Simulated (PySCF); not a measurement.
**Spinor energies of Ds(108+) (darmstadtium, charge +108)**

Start: 1s2. Calculated with PySCF 2.14 in an even-tempered Gaussian basis (14 s from 540 bohr⁻², ratio 2.4; 12 p from 700 bohr⁻², ratio 2.4; 3 d from 2200 bohr⁻², ratio 2.6; 3 f from 3200 bohr⁻², ratio 2.6): generalised Hartree-Fock with the X2C-1e Hamiltonian and a Gaussian nucleus; one run each with spin-orbit coupling (SO) switched off, then screened by Boettger's factors.

| spinor shell | electrons | ε, spin-free (eV) | ε, screened SO (eV) | weight of nominal j (screened SO) | rms radius, screened SO (bohr) |
| --- | --- | --- | --- | --- | --- |
| 1s1/2 | 2 | -201870.9 | -201870.9 | 1.000 | 0.0111 |

```json
{"quantity": "E (hartree)", "spin-free": "-14948.44247", "screened SO": "-14948.44247"}
{"quantity": "M_J", "spin-free": "0", "screened SO": "0"}
{"quantity": "⟨J²⟩", "spin-free": "0.000", "screened SO": "0.000"}
{"quantity": "⟨L²⟩", "spin-free": "0.000", "screened SO": "0.000"}
{"quantity": "⟨S²⟩", "spin-free": "0.000", "screened SO": "0.000"}
```

Breit and QED terms are absent; they matter most for the inner s and p1/2 levels.

Densities and radii are taken from the X2C orbitals without a picture-change correction, which distorts them close to the nucleus.

Without spin-orbit coupling the j labels of p, d and f shells carry no meaning; the spin-free column gives the mean over the occupied spinors of each nl shell.

Cost: of two timed runs behind this, the shorter needed 0.92 s of wall time and the longer 0.95 s, on one thread of AMD EPYC 7R13. The hosts were shared with other jobs. Work shared with other runs, such as the integrals, isn't counted.
